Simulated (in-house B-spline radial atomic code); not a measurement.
The outermost shell (largest non-relativistic mean radius) with and without relativity; Dirac values are averaged over j. Computed with an all-electron radial atomic-structure program (B-spline basis): non-relativistic Hartree-Fock and Dirac-Hartree-Fock, averages of the configuration (point nuclei without relativity, finite nuclei with it).

For ions that NIST doesn't list, the configuration is carried over from the isoelectronic series.

```tsv
ion	configuration	outermost shell	radius non-relativistic (bohr)	radius Dirac (bohr)	radius change (%)	level non-relativistic (eV)	level Dirac (eV)	spin-orbit splitting (eV)
Lr4+	[Rn] 5f13	6p	1.5503	1.4292	-7.8132	-72.339	-80.115	22.041
Rf4+	[Rn] 5f14	?	?	?	?	?	?	?
Db4+	[Rn] 5f14 6d1	6d	1.9145	1.9684	2.817	-45.277	-43.024	1.3767
Sg4+	[Rn] 5f14 6d2	?	?	?	?	?	?	?
Bh4+	[Rn] 5f14 6d3	6d	1.7771	1.8218	2.5164	-49.733	-47.314	1.9514
Hs4+	[Rn] 5f14 6d4	?	?	?	?	?	?	?
Mt4+	[Rn] 5f14 6d5	6d	1.6627	1.7004	2.2625	-54.164	-51.588	2.6081
Ds4+	[Rn] 5f14 6d5 7s1	7s	2.6781	2.1973	-17.952	-40.076	-50.112	-
Rg4+	[Rn] 5f14 6d5 7s2	7s	2.5769	2.1188	-17.78	-41.967	-52.383	-
Cn4+	[Rn] 5f14 6d6 7s2	7s	2.5322	2.0629	-18.534	-42.754	-54.095	-
Fl4+	[Rn] 5f14 6d9 7s1	7s	2.5	1.9739	-21.045	-43.087	-57.021	-
```

Task: Fill in the row of Rf4+.

Result: outermost shell: 6p; radius non-relativistic (bohr): 1.5333; radius Dirac (bohr): 1.4089; radius change (%): -8.1095; level non-relativistic (eV): -73.123; level Dirac (eV): -81.419; spin-orbit splitting (eV): 23.395.

Task: Fill in the row of Sg4+.

Result: outermost shell: 6d; radius non-relativistic (bohr): 1.8424; radius Dirac (bohr): 1.8914; radius change (%): 2.6609; level non-relativistic (eV): -47.510; level Dirac (eV): -45.172; spin-orbit splitting (eV): 1.6539.

Task: Fill in the row of Hs4+.

Result: outermost shell: 6d; radius non-relativistic (bohr): 1.7175; radius Dirac (bohr): 1.7584; radius change (%): 2.384; level non-relativistic (eV): -51.950; level Dirac (eV): -49.452; spin-orbit splitting (eV): 2.2692.

Time and hardware: 22 timed runs behind this needed 0.1 to 2.3 s of wall time each (median 0.89 s), on one thread (processor not recorded).
